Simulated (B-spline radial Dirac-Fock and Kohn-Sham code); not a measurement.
**Rn⁶⁺: N6-O45O45 lines in intermediate coupling**

System: the Rn⁶⁺ ion, configuration 1s2 2s2 2p6 3s2 3p6 3d10 4s2 4p6 4d10 4f14 5s2 5p6 5d10 6s2.

Input file task.json (cfg lists n, l and occupation; rrms is the nuclear radius in fm):

```json
{"items": [{
  "Z": 86,
  "q": 6,
  "cfg": [[1, 0, 2], [2, 0, 2], [2, 1, 6], [3, 0, 2], [3, 1, 6], [3, 2, 10], [4, 0, 2], [4, 1, 6], [4, 2, 10], [4, 3, 14], [5, 0, 2], [5, 1, 6], [5, 2, 10], [6, 0, 2]],
  "A": 222,
  "rrms": 5.6915,
  "do": ["binding", "quiet", "double"]
}]}
```

Command: `python xray_run.py task.json out`

Level of theory: Dirac-Fock ΔSCF + Breit + QED; a radial atomic solver. The two-hole levels come from diagonalising the Coulomb interaction among the jj configurations; intensities are independent-particle Coulomb rates. Kinetic energies are from the vacuum level. No correlation.

| kinetic energy (eV) | J | leading jj holes (weight) | leading LS term (weight) |
| --- | --- | --- | --- |
| 31.90 | 0 | O4O4 (0.91) | ¹S0 (0.70) |
| 36.77 | 2 | O4O4 (0.94) | ³F2 (0.44) |
| 39.51 | 4 | O4O5 (0.96) | ¹G4 (0.93) |
| 39.99 | 1 | O4O5 (1.00) | ³P1 (1.00) |
| 40.86 | 2 | O4O5 (0.93) | ³P2 (0.51) |
| 42.08 | 0 | O5O5 (0.91) | ³P0 (0.70) |
| 42.45 | 3 | O4O5 (1.00) | ³F3 (1.00) |
| 45.07 | 2 | O5O5 (0.98) | ¹D2 (0.50) |
| 46.73 | 4 | O5O5 (0.96) | ³F4 (0.93) |

The intensity is shared as follows: 36.77 eV 24.9 %, 39.51 eV 24.1 %, 31.90 eV 19.8 %, 40.86 eV 11.2 %, 39.99 eV 9.9 %, 42.45 eV 7.7 %, 45.07 eV 1.3 %, 46.73 eV 1.1 %, 42.08 eV 0.0 %.

The strongest line, by its leading LS label ³F2, lies at 36.77 eV. The mean weight of the leading component is 0.96 in jj and 0.75 in LS coupling, so jj labels describe these levels better.

Values without a named source are computed, but for edge energies of neutral atoms, which are taken from tables.
